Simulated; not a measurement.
All-electron atom: Au+ in [Xe] 4f14 5d(3/2: 3, 5/2: 6) 6s1 (not the ground configuration). Method: Dirac Kohn-Sham, BLYP, spin-unpolarised, spherical densities, finite nucleus; Fermi nuclear charge, rms radius 5.4371 fm; computed with a radial shooting solver on a logarithmic mesh with Libxc functionals.

Normalised radial functions P(r) = r R(r) (large component), r in bohr:

r           5p1/2    6s1/2
0.001564   0.0151   0.0369
0.002119   0.0211   0.0448
0.00285    0.0296   0.0532
0.003862   0.0424   0.0615
0.005234   0.0611   0.0681
0.007037   0.0873   0.0706
0.009537   0.1246   0.0657
0.01293    0.1735   0.0490
0.01738    0.2295   0.0182
0.02355    0.2839  -0.0274
0.03166    0.3088  -0.0761
0.04291    0.2646  -0.1079
0.05816    0.1094  -0.0893
0.07819   -0.1415  -0.0064
0.106     -0.3865   0.1094
0.1436    -0.3969   0.1528
0.1931    -0.0427   0.0395
0.2617     0.4788  -0.1618
0.3547     0.6050  -0.2046
0.4768     0.0572   0.0255
0.6462    -0.7766   0.3078
0.8758    -1.1772   0.2784
1.178     -0.9525  -0.0954
1.596     -0.4765  -0.5306
2.163     -0.1480  -0.7151
2.908     -0.0279  -0.6023
3.941     -0.0025  -0.3411
5.341     -0.0001  -0.1230
7.181     0.0000  -0.0264

5p1/2: eigenvalue -83.536 eV, 3 radial nodes at r = 0.0668, 0.198, 0.487 bohr, <r> = 1.00 bohr, 90 % of the charge inside 1.45 bohr. 6s1/2: eigenvalue -14.405 eV, 5 radial nodes at r = 0.0198, 0.0795, 0.205, 0.465, 1.11 bohr, <r> = 2.58 bohr, 90 % of the charge inside 3.79 bohr.

Run time: the calculation behind this took 0.15 s on one thread (processor not recorded).
